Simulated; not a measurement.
Compare A (`Cc1ccc2ccccc2n1`) with its isomer B (`Cc1ccnc2ccccc12`).

Gas-phase electronic energies from the program, PBE0-D4/def2-TZVP geometries. CBS: MP2 limit from def2 TZ/QZ plus the TZ coupled-cluster correction, frozen cores. DFT in def2-TZVPP. B3LYP here is the variant with VWN-RPA as its local correlation; programs differ in this.

(1) Which is lower in electronic energy at CCSD(T)/CBS, and by how much? (Estimate.)

(2) Give E(B) − E(A) in kJ/mol with PBE0-D4, r2SCAN-D4, B2PLYP, ωB97M-V, CCSD(T)/def2-SVP, B3LYP-D4, MP2/def2-TZVPP. (Estimate.)

Largest T1 diagnostic: 0.012.

Answers

(1) Computed: A, by 4.9 kJ/mol.

(2) The program gave: PBE0-D4 5.6, r2SCAN-D4 6.0, B2PLYP 6.7, ωB97M-V 5.8, CCSD(T)/def2-SVP 4.9, B3LYP-D4 5.9, MP2/def2-TZVPP 3.8. None reverses the order clearly.

Leaving LDA and LC-ωPBE aside and taking each functional with its dispersion term where it has one, the values, not all of them listed here, spread over 2.0 kJ/mol, from revPBE-D4 to B2PLYP. In def2-TZVPP, CCSD(T) changes the Hartree–Fock value by −5.1 kJ/mol (the triples alone add −0.8 kJ/mol) and MP2 changes it by −6.1 kJ/mol.

Wall times of runs on species here (20 atoms): revPBE-D4/def2-TZVPP single point (2 runs), 2.4 to 2.5 s each; CCSD(T)/def2-TZVPP single point (2 runs), 27 to 64 s each. They ran on one NVIDIA H100 GPU, with 4 threads of AMD EPYC 7R13. The hosts and some GPUs were shared, and the program was a development build.
